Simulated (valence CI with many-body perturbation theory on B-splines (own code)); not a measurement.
Forbidden lines of Ds²⁷⁺

Method: valence CI with perturbative core correlation (CI+MBPT): five valence electrons over a frozen Dirac-Fock core [Xe] 4f14 5d10, radial functions for each j: 7 s, 7 p, 7 d, 7 f, 4 g, 2 h, with the one-electron correlation potential Σ1, the two-electron term Σ2, the three-electron term Σ3, Breit, model QED; selected CI, second order for the rest, scaled by the run's own slope (own B-spline code, finite nucleus).

The last digits are not significant, and no measured levels were compared; by estimate large intervals hold to a few tenths of a per cent, small ones and those within an open d or f shell to about a per cent. Among the levels kept, up to 960 cm⁻¹ of a level comes from second order outside the variational space, and about a tenth of that is noise between levels of different J, which matters for small intervals. The start configuration was taken from a lighter ion of the sequence.

Lines 1 to 50 of 120 in falling wavelength, among levels below 23.744 eV, chosen from the decays that carry over 1 % of a level's rate. Wavelengths and rates use the calculated energies. Electric multipoles are in the length gauge, E1 and E2 with the static RPA response of the core. Weak lines are less certain than strong ones. Lines between different terms over intervals too small for the method are left out, as are lines whose strength nearly cancels. Where a level lies close to another of its J and parity, the split of strength between their lines is uncertain.

Levels are named by their leading jj configuration (3d3/2^4 stands for four electrons in 3d with j = 3/2), which in mixed levels can hold well under half, so a name can repeat and another be missing. Letters in brackets count levels of one name in rising energy.

```
λ vac (Å)                            Upper                            Lower  Type   A (s⁻¹)  Branch %
    22150               (5f5/2^4 6s) J=5/2               (5f5/2^4 6s) J=3/2    M1  2.70e+00      92.8
    15180    (5f5/2^3 5f7/2 6s) J=15/2 [a]    (5f5/2^3 5f7/2 6s) J=13/2 [a]    M1  1.06e+01     100.0
    15040        (5f5/2^3 5f7/2 6s) J=17/2    (5f5/2^3 5f7/2 6s) J=15/2 [a]    M1  7.43e+00     100.0
    13330           (5f5/2^4 5f7/2) J=15/2      (5f5/2^2 5f7/2 6s^2) J=13/2    M1  2.83e+00       1.6
     8143    (5f5/2^3 5f7/2 6s) J=15/2 [b]    (5f5/2^3 5f7/2 6s) J=15/2 [a]    M1  1.82e+01      34.3
     7682               (5f5/2^4 6s) J=9/2               (5f5/2^4 6s) J=7/2    M1  8.81e+01      99.4
     6365    (5f5/2^3 5f7/2 6s) J=13/2 [a]    (5f5/2^3 5f7/2 6s) J=11/2 [a]    M1  1.85e+02     100.0
     6070    (5f5/2^3 5f7/2 6s) J=13/2 [b]    (5f5/2^3 5f7/2 6s) J=13/2 [a]    M1  3.98e+01      10.2
     5613    (5f5/2^3 5f7/2 6s) J=11/2 [c]     (5f5/2^3 5f7/2 6s) J=9/2 [b]    M1  6.10e+01       1.9
     5351     (5f5/2^3 5f7/2 6s) J=9/2 [b]     (5f5/2^3 5f7/2 6s) J=9/2 [a]    M1  9.46e+01       2.9
     5300    (5f5/2^3 5f7/2 6s) J=15/2 [b]    (5f5/2^3 5f7/2 6s) J=13/2 [a]    M1  3.46e+01      65.0
     5025     (5f5/2^3 5f7/2 6s) J=9/2 [c]    (5f5/2^3 5f7/2 6s) J=11/2 [b]    M1  3.20e+01       1.3
     4999        (5f5/2^4 5f7/2) J=9/2 [a]        (5f5/2^4 5f7/2) J=7/2 [a]    M1  2.64e+02       5.1
     4955      (5f5/2^2 5f7/2 6s^2) J=15/2      (5f5/2^2 5f7/2 6s^2) J=13/2    M1  2.53e+01       1.0
     4862  (5f5/2^2 5f7/2^2 6s) J=11/2 [b]     (5f5/2^3 5f7/2 6s) J=9/2 [d]    M1  1.05e+02       1.3
     4673      (5f5/2^2 5f7/2 6s^2) J=13/2  (5f5/2^2 5f7/2 6s^2) J=11/2 [a]    M1  1.75e+02      66.8
     4458    (5f5/2^3 5f7/2 6s) J=11/2 [b]     (5f5/2^3 5f7/2 6s) J=9/2 [a]    M1  5.73e+01       3.7
     4390     (5f5/2^3 5f7/2 6s) J=9/2 [c]     (5f5/2^3 5f7/2 6s) J=7/2 [b]    M1  5.60e+01       2.3
     4157     (5f5/2^3 5f7/2 6s) J=9/2 [d]     (5f5/2^3 5f7/2 6s) J=7/2 [b]    M1  3.64e+02      22.4
     4096               (5f5/2^4 6s) J=3/2               (5f5/2^4 6s) J=7/2    E2  2.53e-02     100.0
     4026             (5f5/2^3 6s^2) J=5/2                  (5f5/2^5) J=5/2    M1  8.53e+00       1.1
     4013     (5f5/2^3 5f7/2 6s) J=9/2 [d]     (5f5/2^3 5f7/2 6s) J=9/2 [b]    M1  1.90e+01       1.2
     3957    (5f5/2^3 5f7/2 6s) J=11/2 [b]    (5f5/2^3 5f7/2 6s) J=11/2 [a]    M1  3.85e+01       2.5
     3930     (5f5/2^3 5f7/2 6s) J=3/2 [b]     (5f5/2^3 5f7/2 6s) J=1/2 [a]    M1  6.99e+01       1.1
     3540     (5f5/2^3 5f7/2 6s) J=9/2 [e]     (5f5/2^3 5f7/2 6s) J=7/2 [c]    M1  8.36e+01       1.5
     3481        (5f5/2^4 5f7/2) J=7/2 [b]        (5f5/2^4 5f7/2) J=5/2 [a]    M1  3.52e+02       1.7
     3456               (5f5/2^4 6s) J=5/2               (5f5/2^4 6s) J=7/2    M1  2.02e-01       7.0
     3209   (5f5/2^2 5f7/2 6s^2) J=5/2 [a]             (5f5/2^3 6s^2) J=5/2    M1  1.53e+02       1.4
     3184  (5f5/2^2 5f7/2^2 6s) J=15/2 [a]    (5f5/2^3 5f7/2 6s) J=15/2 [b]    M1  6.59e+01       1.8
     3137   (5f5/2^2 5f7/2 6s^2) J=3/2 [a]             (5f5/2^3 6s^2) J=5/2    M1  7.27e+01       2.4
     3107    (5f5/2^3 5f7/2 6s) J=13/2 [b]    (5f5/2^3 5f7/2 6s) J=11/2 [a]    M1  3.20e+02      81.8
     2976     (5f5/2^3 5f7/2 6s) J=9/2 [c]     (5f5/2^3 5f7/2 6s) J=7/2 [a]    M1  3.56e+01       1.5
     2965     (5f5/2^3 5f7/2 6s) J=1/2 [a]               (5f5/2^4 6s) J=3/2    M1  1.15e+03      83.8
     2959  (5f5/2^2 5f7/2^2 6s) J=15/2 [a]    (5f5/2^3 5f7/2 6s) J=13/2 [b]    M1  6.04e+02      16.7
     2877  (5f5/2^2 5f7/2^2 6s) J=13/2 [a]    (5f5/2^3 5f7/2 6s) J=11/2 [b]    M1  1.89e+02       2.7
     2871     (5f5/2^3 5f7/2 6s) J=3/2 [a]               (5f5/2^4 6s) J=5/2    M1  1.99e+02       4.9
     2867     (5f5/2^3 5f7/2 6s) J=9/2 [d]     (5f5/2^3 5f7/2 6s) J=7/2 [a]    M1  5.03e+01       3.1
     2794     (5f5/2^3 5f7/2 6s) J=3/2 [d]               (5f5/2^4 6s) J=1/2    M1  1.42e+03      38.4
     2739    (5f5/2^3 5f7/2 6s) J=11/2 [c]     (5f5/2^3 5f7/2 6s) J=9/2 [a]    M1  2.48e+02       7.8
     2737  (5f5/2^2 5f7/2^2 6s) J=17/2 [a]    (5f5/2^3 5f7/2 6s) J=15/2 [b]    M1  6.64e+02      23.2
     2736    (5f5/2^3 5f7/2 6s) J=11/2 [a]               (5f5/2^4 6s) J=9/2    M1  2.60e+03      99.8
     2649        (5f5/2^4 5f7/2) J=9/2 [b]        (5f5/2^4 5f7/2) J=7/2 [a]    M1  1.95e+02       1.4
     2647     (5f5/2^3 5f7/2 6s) J=5/2 [a]               (5f5/2^4 6s) J=5/2    M1  2.11e+02       9.5
     2562  (5f5/2^2 5f7/2^2 6s) J=11/2 [a]    (5f5/2^3 5f7/2 6s) J=11/2 [b]    M1  1.99e+02       1.4
     2560     (5f5/2^3 5f7/2 6s) J=9/2 [e]     (5f5/2^3 5f7/2 6s) J=7/2 [b]    M1  4.37e+02       8.0
     2542     (5f5/2^3 5f7/2 6s) J=3/2 [a]               (5f5/2^4 6s) J=3/2    M1  8.42e+02      20.9
     2541    (5f5/2^3 5f7/2 6s) J=11/2 [c]    (5f5/2^3 5f7/2 6s) J=11/2 [a]    M1  3.89e+01       1.2
     2538     (5f5/2^3 5f7/2 6s) J=9/2 [a]               (5f5/2^4 6s) J=9/2    M1  2.08e+02       4.9
     2477     (5f5/2^3 5f7/2 6s) J=7/2 [e]     (5f5/2^3 5f7/2 6s) J=5/2 [b]    M1  2.47e+02       2.1
     2395  (5f5/2^2 5f7/2^2 6s) J=11/2 [b]    (5f5/2^3 5f7/2 6s) J=11/2 [b]    M1  2.19e+02       2.7
```

The calculation behind this took 23 min on one thread of Intel Xeon at 2.3 GHz. The host was shared, so the time is rough.
